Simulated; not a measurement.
Input (B3LYP-D3(BJ)/def2-TZVP):

Input:
```yaml
crystal:
  periodic: [false, false, false]
  atoms:
    - {symbol: Ba, position_ang: [-0.45590322, -0.50040798, -0.71213166]}
    - {symbol: F, position_ang: [0.49610453, 0.47123692, 0.72743449]}
basis:
  gaussian:
    orbitals: def2-TZVP
hamiltonian:
  xc: b3lyp
  dispersion: d3bj
magnetization: {spin_polarized: true, initial_magnetization: 1}
relax: {f_tol: 0.002, max_steps: 150}
```

Output:

```
Functional definition: B3LYP
integrals: 0.01 GiB planned
443 factors; their error is unknown
mean field: 0.20 GiB planned
mean field evaluation 1: about -3409.4979 eV, gradient 3.5e1 eV
mean field evaluation 2: about -3378.0505 eV, gradient 1.0e2 eV
mean field evaluation 4: about -3413.4334 eV, gradient 1.5e0 eV
mean field evaluation 8: about -3413.4588 eV, gradient 1.0e-2 eV
mean field evaluation 16: about -3413.3582 eV, gradient 9.9e-1 eV
mean field -3413.45882448 eV, -125.4422980741 hartree, gradient 3.7e-5 eV, S^2 0.750087; 1 other end points of the search recorded, 0 dependent functions left out
the calculation of the forces begins
reference -3413.45901326 eV, -125.4423050118 hartree; 10, 9 occupied and 61, 62 virtual orbitals, 443 factors
relax step   1: F+E_penalty+E_count = -3413.49714401 eV  Δ(F+E_penalty+E_count) = +0.000e0 eV  max|allowed force component| = 2.668e0 eV/Å  Δτ_max = 0.0000 Å  (37 SCF iters, accepted)
these checks for a lower state are left out or cut short: starts, cluster_reference, orbital_swaps, neighbouring_geometries, increment
integrals: 0.01 GiB planned
443 factors; their error is unknown
mean field: 0.19 GiB planned
mean field -3413.76008517 eV, -125.4533692003 hartree, gradient 2.0e-5 eV, S^2 0.750088; 0 other end points of the search recorded, 0 dependent functions left out
the calculation of the forces begins
reference -3413.76028048 eV, -125.4533763778 hartree; 10, 9 occupied and 61, 62 virtual orbitals, 443 factors
relax step   2: F+E_penalty+E_count = -3413.79825700 eV  Δ(F+E_penalty+E_count) = -3.011e-1 eV  max|allowed force component| = 2.168e-1 eV/Å  Δτ_max = 0.0832 Å  (39 SCF iters, accepted)
these checks for a lower state are left out or cut short: starts, cluster_reference, orbital_swaps, neighbouring_geometries, increment
integrals: 0.01 GiB planned
443 factors; their error is unknown
mean field: 0.19 GiB planned
mean field evaluation 32: about -3413.7633 eV, gradient 3.3e-4 eV
mean field -3413.76325966 eV, -125.4534858607 hartree, gradient 1.6e-5 eV, S^2 0.750088; 0 other end points of the search recorded, 0 dependent functions left out
the calculation of the forces begins
reference -3413.76345566 eV, -125.4534930636 hartree; 10, 9 occupied and 61, 62 virtual orbitals, 443 factors
relax step   3: F+E_penalty+E_count = -3413.80140694 eV  Δ(F+E_penalty+E_count) = -3.150e-3 eV  max|allowed force component| = 4.227e-3 eV/Å  Δτ_max = 0.0109 Å  (34 SCF iters, accepted)
these checks for a lower state are left out or cut short: starts, cluster_reference, orbital_swaps, neighbouring_geometries, increment
integrals: 0.01 GiB planned
443 factors; their error is unknown
mean field: 0.19 GiB planned
mean field -3413.76326043 eV, -125.4534858888 hartree, gradient 3.0e-5 eV, S^2 0.750088; 0 other end points of the search recorded, 0 dependent functions left out
the calculation of the forces begins
reference -3413.76345641 eV, -125.4534930913 hartree; 10, 9 occupied and 61, 62 virtual orbitals, 443 factors
relax step   4: F+E_penalty+E_count = -3413.80140821 eV  Δ(F+E_penalty+E_count) = -1.271e-6 eV  max|allowed force component| = 1.426e-5 eV/Å  Δτ_max = 0.0002 Å  (26 SCF iters, accepted)
integrals: 0.01 GiB planned
443 factors; their error is unknown
mean field: 0.19 GiB planned
mean field -3413.76326043 eV, -125.4534858888 hartree, gradient 3.0e-5 eV, S^2 0.750088; 2 other end points of the search recorded, 0 dependent functions left out
the calculation of the forces begins
reference -3413.76345641 eV, -125.4534930913 hartree; 10, 9 occupied and 61, 62 virtual orbitals, 443 factors
Total energy: -3413.80160420 eV, -125.4548949964 hartree
Atom 0 at    -0.501030    -0.546466    -0.780370 Å, force    -0.000009    -0.000010    -0.000014 eV/Å
Atom 1 at     0.541232     0.517295     0.795673 Å, force     0.000009     0.000010     0.000014 eV/Å
Dipole moment:    -0.334696    -0.341600    -0.506106 e Å
```
